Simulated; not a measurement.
Ionisation ladder of scandium, from Sc to Sc6+. Each ion is in the ground configuration listed by NIST, and IE = E(next ion) - E(this ion). Calculated with a radial shooting solver on a logarithmic mesh with Libxc functionals: Dirac Kohn-Sham, PBE, spin-unpolarised, spherical densities, finite nucleus; open shells are shared between the two j in proportion to 2j + 1; Fermi nuclear charge, rms radius 3.5459 fm.

species  configuration  E (hartree)  IE, Delta-SCF (eV)  -e(HOMO) (eV)   HOMO  <r> HOMO (bohr)  IE, NIST (eV)       kind  error (eV)
Sc        [Ar] 3d1 4s2   -764.06123               6.897          3.222  3d5/2             1.87          6.561       exp.      +0.335
Sc+       [Ar] 3d1 4s1   -763.80777              12.768          9.727  4s1/2             3.37         12.800       exp.      -0.032
Sc2+          [Ar] 3d1   -763.33857              24.869         17.898  3d5/2             1.57         24.757       exp.      +0.113
Sc3+              [Ar]   -762.42464              73.896         64.416  3p3/2             1.13         73.489       exp.      +0.406
Sc4+      [Ne] 3s2 3p5   -759.70901              93.211         83.183  3p3/2             1.09          91.95  semi-emp.      +1.261
Sc5+      [Ne] 3s2 3p4   -756.28359              113.53         103.00  3p3/2             1.06         110.68  semi-emp.        +2.8
Sc6+      [Ne] 3s2 3p3   -752.11152              134.76         123.77  3p3/2             1.02          138.0  semi-emp.        -3.2

Reference values: NIST Atomic Spectra Database (exp. = measured, semi-emp. = semi-empirical, theory = theoretical value adopted there). The ionisation energy per charge of the ion left behind rises most, in proportion, at Sc3+ ([Ar]), from 8.290 to 18.474 eV. Against the entries that are not theoretical the mean signed error is +1.1 % and the largest +5.1 %. Spin polarisation and multiplet splitting are left out, so open shells lie too high by an amount that depends on their filling.

Beside tabulated values, note that spin-unpolarised runs miss the spin-polarisation part of the exchange energy of open shells.

Cost: 8 timed runs behind this needed 0.07 to 4.6 s of wall time each (median 0.08 s), on one thread (processor not recorded).
